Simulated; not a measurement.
Species: Rf VIII. Configuration: [Rn] 5f11.

All-electron calculation, scalar-relativistic Kohn-Sham, Slater X-alpha with alpha = 0.994, spin-polarised, spherical densities, finite nucleus; open shells are filled with parallel spins first (spin-orbit coupling, left out, can overturn this in heavy ions); Fermi nuclear charge, rms radius 5.95 fm (estimated from 0.836 A^(1/3) + 0.57 fm). Program: a radial shooting solver on a logarithmic mesh with Libxc functionals.

Energy parts (eV):
| part | energy |
|---|---|
| total | -1053029.47 |
| kinetic | 1316864.78 |
| electron-nucleus | -2722025.82 |
| Hartree | 374994.51 |
| exchange | -22862.93 |

Orbitals (lengths in bohr, moments of r in powers of bohr; r(max) is where P^2 peaks; r(90%) holds 90 % of the orbital's charge):
| orbital | occ. | eigenvalue (eV) | r(max) | r(90%) | <r^4> |
|---|---|---|---|---|---|
| 1s up | 1 | -158289.6 | 0.006344 | 0.0211 | 9.816e-08 |
| 1s down | 1 | -158289.6 | 0.006344 | 0.0211 | 9.816e-08 |
| 2s up | 1 | -31297.01 | 0.03939 | 0.0740 | 0.00001251 |
| 2s down | 1 | -31296.95 | 0.03939 | 0.0740 | 0.00001251 |
| 2p up | 3 | -24717.92 | 0.03512 | 0.0749 | 0.00001322 |
| 2p down | 3 | -24717.86 | 0.03512 | 0.0749 | 0.00001322 |
| 3s up | 1 | -8317.216 | 0.1126 | 0.179 | 0.0004390 |
| 3s down | 1 | -8316.260 | 0.1126 | 0.179 | 0.0004389 |
| 3p up | 3 | -6536.389 | 0.1186 | 0.193 | 0.0005854 |
| 3p down | 3 | -6535.371 | 0.1186 | 0.193 | 0.0005854 |
| 3d up | 5 | -5279.487 | 0.09762 | 0.183 | 0.0004608 |
| 3d down | 5 | -5278.647 | 0.09761 | 0.183 | 0.0004607 |
| 4s up | 1 | -2362.646 | 0.2492 | 0.372 | 0.008310 |
| 4s down | 1 | -2361.949 | 0.2492 | 0.372 | 0.008309 |
| 4p up | 3 | -1782.011 | 0.2725 | 0.412 | 0.01243 |
| 4p down | 3 | -1781.353 | 0.2725 | 0.412 | 0.01242 |
| 4d up | 5 | -1301.358 | 0.2746 | 0.434 | 0.01507 |
| 4d down | 5 | -1300.626 | 0.2746 | 0.434 | 0.01504 |
| 4f up | 7 | -828.6016 | 0.2328 | 0.431 | 0.01442 |
| 4f down | 7 | -827.5986 | 0.2329 | 0.430 | 0.01438 |
| 5s up | 1 | -650.8974 | 0.5016 | 0.732 | 0.1276 |
| 5s down | 1 | -648.0085 | 0.5012 | 0.732 | 0.1270 |
| 5p up | 3 | -460.7719 | 0.5646 | 0.839 | 0.2184 |
| 5p down | 3 | -457.3242 | 0.5640 | 0.838 | 0.2176 |
| 5d up | 5 | -290.4964 | 0.6235 | 0.970 | 0.3851 |
| 5d down | 5 | -286.7868 | 0.6227 | 0.970 | 0.3858 |
| 5f up | 7 | -131.2060 | 0.7125 | 1.26 | 1.094 |
| 5f down | 4 | -127.6513 | 0.7122 | 1.28 | 1.134 |
| 6s up | 1 | -183.8460 | 1.011 | 1.50 | 2.253 |
| 6s down | 1 | -181.0873 | 1.014 | 1.51 | 2.305 |
| 6p up | 3 | -131.6949 | 1.195 | 1.80 | 4.631 |
| 6p down | 3 | -129.7614 | 1.202 | 1.82 | 4.778 |

The highest occupied level is 5f down at -127.65 eV. Spin moment in Bohr magnetons: 3. Summed over all electrons, <r^2> = 33.97 bohr^2, which gives a Langevin (diamagnetic) susceptibility term of -26.9 x 10^-6 cm^3/mol. The spin density at the nucleus is -28.9 e/bohr^3 (1s 0.0, 2s -9.1, 3s -37.5, 4s 24.3, 5s -111.7, 6s 105.1). The density falls to 0.001 e/bohr^3 at r = 2.67 bohr. The electron density at the nucleus is 1.954e+07 e/bohr^3 (large components only).

The calculation behind this took 0.46 s on one thread (processor not recorded).
